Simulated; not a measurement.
Values are calculated unless marked as measured or tabulated.
Lr+, 102 electrons, occupied as [Xe] 4f14 5d10 5f14 6s1.5 6p6 7s2 6f0.5 (fractional occupations, a model configuration).

Level of theory: scalar-relativistic Kohn-Sham, PBEsol, spin-polarised, spherical densities, finite nucleus; open shells are filled with parallel spins first (spin-orbit coupling, left out, can overturn this in heavy ions); Fermi nuclear charge, rms radius 5.95 fm (estimated from 0.836 A^(1/3) + 0.57 fm) (a radial shooting solver on a logarithmic mesh with Libxc functionals).

Energy parts (hartree):
| part | energy |
|---|---|
| total | -37481.8370 |
| kinetic | 46584.8652 |
| electron-nucleus | -97159.4293 |
| Hartree | 13665.7958 |
| exchange-correlation | -573.0687 |

Orbitals (lengths in bohr, moments of r in powers of bohr; r(max) is where P^2 peaks):
orbital  occ.  eigenvalue (hartree)    r(max)       <r^4>
1s up       1             -5648.900  0.006495   1.045e-07
1s down     1             -5648.898  0.006495   1.045e-07
2s up       1             -1105.741   0.04016  0.00001346
2s down     1             -1105.739   0.04016  0.00001346
2p up       3             -876.1375   0.03567  0.00001404
2p down     3             -876.1364   0.03567  0.00001404
3s up       1             -289.2351    0.1148   0.0004738
3s down     1             -289.2340    0.1148   0.0004738
3p up       3             -227.0693    0.1206   0.0006261
3p down     3             -227.0682    0.1206   0.0006261
3d up       5             -182.3198   0.09921   0.0004931
3d down     5             -182.3188   0.09921   0.0004931
4s up       1             -78.67475    0.2544    0.009072
4s down     1             -78.67317    0.2544    0.009071
4p up       3             -58.47011    0.2778     0.01351
4p down     3             -58.46834    0.2778     0.01351
4d up       5             -41.41796    0.2802     0.01651
4d down     5             -41.41602    0.2802     0.01651
4f up       7             -24.50451    0.2384     0.01620
4f down     7             -24.50266    0.2384     0.01620
5s up       1             -18.79483    0.5141      0.1429
5s down     1             -18.79189    0.5142      0.1429
5p up       3             -12.24677    0.5788      0.2482
5p down     3             -12.24339    0.5788      0.2479
5d up       5              -6.32075    0.6430      0.4689
5d down     5              -6.31528    0.6429      0.4679
5f up       7              -0.94034    0.7625       2.722
5f down     7              -0.93073    0.7617       2.735
6s up       1              -3.10454     1.069       3.324
6s down   0.5              -3.09013     1.069       3.335
6p up       3              -1.57926     1.307       9.166
6p down     3              -1.56797     1.308       9.257
6f up     0.5              -0.07804     9.184       16080
7s up       1              -0.52047     2.665       149.5
7s down     1              -0.51815     2.666       149.3

The highest occupied level is 6f up at -2.124 eV. Summed over all electrons, <r^2> = 118.1 bohr^2, which gives a Langevin (diamagnetic) susceptibility term of -93.6 x 10^-6 cm^3/mol. The density falls to 0.001 e/bohr^3 at r = 4.45 bohr.

Run time: the calculation behind this took 0.57 s on one thread (processor not recorded).
